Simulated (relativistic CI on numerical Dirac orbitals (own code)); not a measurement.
## Level scheme of Cn39+

These numbers are calculated, not measured: Dirac-Coulomb-Breit CI, separate exchange-only KLI orbitals for each configuration, QED by a radiative potential, unscaled Slater integrals (own radial code, finite nucleus).

CI space (outside the closed core [Kr] 4d10 4f14): 5s2 5p6 5d5, 5s2 5p6 5d4 5f, 5s2 5p5 5d6, 5s2 5p6 5d3 5f 6s, 5s2 5p6 5d4 6p, 5s2 5p6 5d3 6s 6p, 5s2 5p6 5d3 6s2, 5s2 5p6 5d2 5f 6s2, 5s2 5p6 5d2 6s2 6p, 5p6 5d7, 5p5 5d8. Double excitations out of closed p, d and f shells are left out; levels of such configurations are missing from the list, as are those of other unlisted configurations, and high levels can miss mixing partners.

The lowest level is 5s2 5p6 5d5 2D_5/2, with 27 % of that term; Hund's rules for 5s2 5p6 5d5 give 6S with J = 5/2, of which the calculation keeps J, while another term leads.

```tsv
No.	Configuration	Term	J	E (cm⁻¹)	%	Next component (%)	Landé g	jj configuration (%)
1	5s2 5p6 5d5	2D	5/2	0	27	23 4P	1.245	5d5/2 (99)
2	5s2 5p6 5d5	6S	5/2	277510	31	23 4P	1.329	5d3/2^3 5d5/2^2 (98)
3	5s2 5p6 5d5	4G	7/2	310645	30	25 2F	1.174	5d3/2^3 5d5/2^2 (100)
4	5s2 5p6 5d5	4D	3/2	314842	38	26 4P	1.128	5d3/2^3 5d5/2^2 (100)
5	5s2 5p6 5d5	2H	11/2	317906	46	29 4G	1.098	5d3/2^3 5d5/2^2 (100)
6	5s2 5p6 5d5	2G	9/2	331688	36	23 4F	1.134	5d3/2^3 5d5/2^2 (99)
7	5s2 5p6 5d5	2D	5/2	342172	39	22 4D	1.127	5d3/2^3 5d5/2^2 (98)
8	5s2 5p6 5d5	2F	7/2	353511	40	37 2G	1.063	5d3/2^3 5d5/2^2 (99)
9	5s2 5p6 5d5	2S	1/2	353881	35	35 4P	1.733	5d3/2^3 5d5/2^2 (97)
10	5s2 5p6 5d5	2D	3/2	403632	66	17 4F	0.811	5d3/2^3 5d5/2^2 (97)
11	5s2 5p6 5d5	6S	5/2	584011	39	26 2D	1.340	5d3/2^2 5d5/2^3 (97)
12	5s2 5p6 5d5	4D	7/2	610948	52	43 4G	1.213	5d3/2^2 5d5/2^3 (100)
13	5s2 5p6 5d5	4G	11/2	615200	51	49 2I	1.098	5d3/2^2 5d5/2^3 (100)
14	5s2 5p6 5d5	4G	9/2	619523	65	34 2G	1.147	5d3/2^2 5d5/2^3 (99)
15	5s2 5p6 5d5	4D	1/2	629801	79	19 2S	0.424	5d3/2^2 5d5/2^3 (99)
16	5s2 5p6 5d5	2I	13/2	632757	100		1.073	5d3/2^2 5d5/2^3 (100)
17	5s2 5p6 5d5	4P	3/2	635022	54	36 4F	1.163	5d3/2^2 5d5/2^3 (99)
18	5s2 5p6 5d5	2F	5/2	638386	42	33 4D	1.025	5d3/2^2 5d5/2^3 (99)
19	5s2 5p6 5d5	2H	9/2	655235	52	47 4F	1.106	5d3/2^2 5d5/2^3 (100)
20	5s2 5p6 5d5	2G	7/2	662249	61	36 2F	0.989	5d3/2^2 5d5/2^3 (100)
21	5s2 5p6 5d5	4F	5/2	664364	66	26 2D	1.056	5d3/2^2 5d5/2^3 (99)
22	5s2 5p6 5d5	2D	3/2	666705	82	17 4D	0.869	5d3/2^2 5d5/2^3 (97)
23	5s2 5p6 5d5	4P	1/2	683184	50	44 2P	1.744	5d3/2^2 5d5/2^3 (95)
24	5s2 5p6 5d5	2G	7/2	685784	49	31 2F	1.033	5d3/2^2 5d5/2^3 (99)
25	5s2 5p6 5d5	2G	9/2	709965	81	10 2H	1.107	5d3/2^2 5d5/2^3 (99)
26	5s2 5p6 5d5	2P	3/2	748395	74	23 2D	1.183	5d3/2^2 5d5/2^3 (99)
27	5s2 5p6 5d5	2D	5/2	761571	82	9 2F	1.180	5d3/2^2 5d5/2^3 (98)
28	5s2 5p6 5d5	4P	5/2	922870	33	25 2F	1.262	5d3/2 5d5/2^4 (99)
29	5s2 5p6 5d5	2F	7/2	950758	28	26 4F	1.186	5d3/2 5d5/2^4 (100)
30	5s2 5p6 5d5	4D	3/2	956821	32	27 2D	1.025	5d3/2 5d5/2^4 (99)
31	5s2 5p6 5d5	2H	11/2	958232	53	27 2I	1.079	5d3/2 5d5/2^4 (100)
32	5s2 5p6 5d5	2G	9/2	975050	49	20 4F	1.121	5d3/2 5d5/2^4 (99)
33	5s2 5p6 5d5	2D	5/2	987671	56	23 2F	1.114	5d3/2 5d5/2^4 (98)
34	5s2 5p6 5d5	2G	7/2	996227	48	37 2F	1.028	5d3/2 5d5/2^4 (99)
35	5s2 5p6 5d5	2P	1/2	1011919	40	39 2S	1.419	5d3/2 5d5/2^4 (97)
36	5s2 5p6 5d5	2D	3/2	1058140	74	15 2P	0.855	5d3/2 5d5/2^4 (98)
37	5s2 5p6 5d5	2D	5/2	1285009	35	24 2F	1.167	5d5/2^5 (99)
38	5s2 5p5 5d6	4G°	11/2	1624887	43	30 6F°	1.273	5p3/2^3 5d5/2^2 (97)
39	5s2 5p6 5d4 5f	4G°	5/2	1634662	25	20 2F°	0.893	5d3/2^4 5f5/2 (85)
40	5s2 5p5 5d6	4D°	7/2	1643163	32	21 2F°	1.264	5p3/2^3 5d5/2^2 (85)
41	5s2 5p5 5d6	2D°	5/2	1645046	30	23 4P°	1.237	5p3/2^3 5d5/2^2 (92)
42	5s2 5p5 5d6	4F°	9/2	1657931	39	24 2G°	1.252	5p3/2^3 5d5/2^2 (97)
43	5s2 5p5 5d6	2P°	1/2	1683908	41	21 4D°	1.132	5p3/2^3 5d5/2^2 (97)
44	5s2 5p5 5d6	4D°	7/2	1716303	32	24 2F°	1.232	5p3/2^3 5d5/2^2 (87)
45	5s2 5p5 5d6	2P°	3/2	1741902	33	19 4P°	1.397	5p3/2^3 5d5/2^2 (91)
```

Energies count from the lowest computed level; ° marks odd parity. Filled j subshells are mostly left out of the jj labels.

The mean weight of the leading LS term, summed over parents, in these 45 levels is 49 %, and that of the leading jj configuration (from the same eigenvectors) 97 %, so jj coupling describes them better and the LS labels are nominal.

At this charge energies of transitions that change n are usually good to better than 1 %, and those within a shell (Δn = 0) to a few per cent. Terms inside the open d or f shell come out 10 to 20 % too wide with unscaled integrals.

LS names give the leading component of a level, which can be under half, so a name can repeat, a term be missing and a line seem to break the LS rules.

The calculation behind this needed 1.3 s (wall time) on one thread of Arm Neoverse V2. The host was shared with other jobs.
